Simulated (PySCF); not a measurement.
Order these species by their calculated properties.

All species are isolated and taken at one optimised geometry, non-relativistic unless stated; the electronic structure was computed with PySCF and density fitting.

Dipoles, sizes and rotational constants follow the conformer. The torsions of the flexible species, by atom-mapped SMILES:
- `[F:1][CH:2]/[C:3]([F:4])=[CH:5]/[SiH3:6]`: F1–C2–C3–F4 180°
- `[CH2:1]=[C:2]1[SiH:3][C@@:4]1([CH3:5])/[CH:6]=[CH:7]\[CH3:8]`: Si3–C4–C6–C7 -99°
- `[CH2:1][NH:2][SiH2:3][NH:4][CH3:5]`: C1–N2–Si3–N4 -176°, N2–Si3–N4–C5 -175°
- `[CH3:1][S:2]/[C:3]([Cl:4])=[C:5]\[F:6]`: C1–S2–C3–Cl4 60°
- `[CH3:1]/[CH:2]=[CH:3]\[C:4](=[CH:5]/[F:6])[C:7](=[O:8])[O-:9]`: C2–C3–C4–C5 -122°, C3–C4–C7–O8 82°

The conformers of `F[C]1CCC[C@@H]1F` [doublet state], `F[C@@H]1CC[CH][C@@H]1F` [doublet state] and `[CH2][C@@H]1C(=O)CC(=O)[C@H]1F` [doublet state] aren't listed.

Problem. Rank by isotropic g value, lowest first (unrestricted B3LYP/pcH-1, mean-field spin–orbit at GFN2-xTB geometries).
A. `C1CS(=O)([C@@H]1[C]=[CH+])=O` [radical]
B. `C=C1[SiH][C@@]1(C)/C=C\C` [radical]
C. `C1[C@H]([C@H]([CH]C1)F)F` [radical]
D. `[C@@H]1([C@@H](C(CC1=O)=O)[CH2])F` [radical]
E. `N#CC1[N]C=CN=1` [radical]
F. `F[C]1CCC[C@@H]1F` [radical]
G. `F[CH]/C(F)=C/[SiH3]` [radical]
H. `[CH2]N[SiH2]NC` [radical]

Solution. C (2.00247), E (2.00269), H (2.00284), G (2.00319), F (2.00329), D (2.00386), B (2.00501), A (2.00621).

Problem. Rank by smallest rotational constant, lowest first (GFN2-xTB).
A. `S1(=O)([C@H]([C]=[CH+])CC1)=O` [radical]
B. `C/C=C\C(=C/F)C(=O)[O-]`
C. `Cl/C(SC)=[C]/F` [radical]
D. `[CH2]N[SiH2]NC` [radical]
E. `[H]/[C-]=[C]/C#Cc1ncno1` [radical]
F. `C=C1[SiH][C@@]1(C)/C=C\C` [radical]
G. `N#CC1=NC=C[N]1` [radical]

Solution. E (0.654 GHz), B (0.981 GHz), F (1.053 GHz), C (1.229 GHz), A (1.285 GHz), D (1.670 GHz), G (1.746 GHz).

Problem. By how much do the two ends of that ranking differ?

Solution. By 1.092 GHz, between `N#CC1=NC=C[N]1` [doublet state] and `[H]/[C-]=[C]/C#Cc1ncno1` [charge -1 and doublet state].

Time and hardware: 11 timed runs behind this (inputs of 9 to 19 atoms) needed 24 s to 2.3 min of wall time each (median 46 s), on one thread of various AMD EPYC, Arm Neoverse and Intel Xeon processors. The hosts were shared, so the times are rough.
